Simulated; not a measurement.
Reactions of C₂H₉BSi₂ (`C=CB[SiH2][SiH3]`).

Gas-phase electronic energies from the program, PBE0-D4/def2-TZVP geometries. CCSD(T)/CBS is the MP2 limit (def2-TZVPP, def2-QZVPP) plus CCSD(T) − MP2 in def2-TZVPP, frozen cores. This one scheme is used for every species. def2 core potentials past Kr. For Ga, Ge, I outer-core shells are correlated without core-valence functions, which leaves a few kJ/mol of doubt a bond. Scalar relativity is left out up to krypton. Each species was taken in one conformer, which may not be the lowest.

**Question.** Order these by ΔE at CCSD(T)/CBS, lowest first. (Best estimate.)
A. `C=CB[SiH2][SiH3]` + `[Cl][GaH][Cl]` → `B[SiH2][SiH3]` + `C=[CH][Ga]([Cl])[Cl]`
B. `C=CB[SiH2][SiH3]` + H₂S → `[SiH3][SiH2]S` + `BC=C`
C. `C=CB[SiH2][SiH3]` + `COCF` → `COB[SiH2][SiH3]` + `C=CCF`
D. `C=CB[SiH2][SiH3]` + `BNC=C` → `BN[SiH2][SiH3]` + `C=CBC=C`
E. `C=CB[SiH2][SiH3]` + `F[SiH](S)[GeH3]` → `[SiH3][SiH2]BS` + `C=C[SiH](F)[GeH3]`
F. `C=CB[SiH2][SiH3]` + `[GeH3][SiH2][GeH2][GeH3]` → `[SiH3][SiH2][GeH2][GeH2][SiH2][GeH3]` + `BC=C`
G. `C=CB[SiH2][SiH3]` + `C=COC` → `CO[SiH2][SiH3]` + `C=CBC=C`
H. `C=CB[SiH2][SiH3]` + HI → `[SiH3][SiH2]I` + `BC=C`

**Answer.** G (-37.8 kcal/mol), C (-30.7 kcal/mol), D (-25.4 kcal/mol), H (-23.5 kcal/mol), B (-14.9 kcal/mol), F (-10.5 kcal/mol), E (-4.5 kcal/mol), A (+5.1 kcal/mol).

Largest T1 diagnostic: 0.016, for `[SiH3][SiH2]BS`.

Wall times of runs on species here: PBE0-D4/def2-TZVP vibrational analysis (16 runs), 2.9 s to 5.2 min each. They ran on 2 to 4 threads of various AMD EPYC and Arm Neoverse processors (where recorded), plus one NVIDIA H100 GPU for 2 of the runs. Some shared hosts and GPUs; development build.
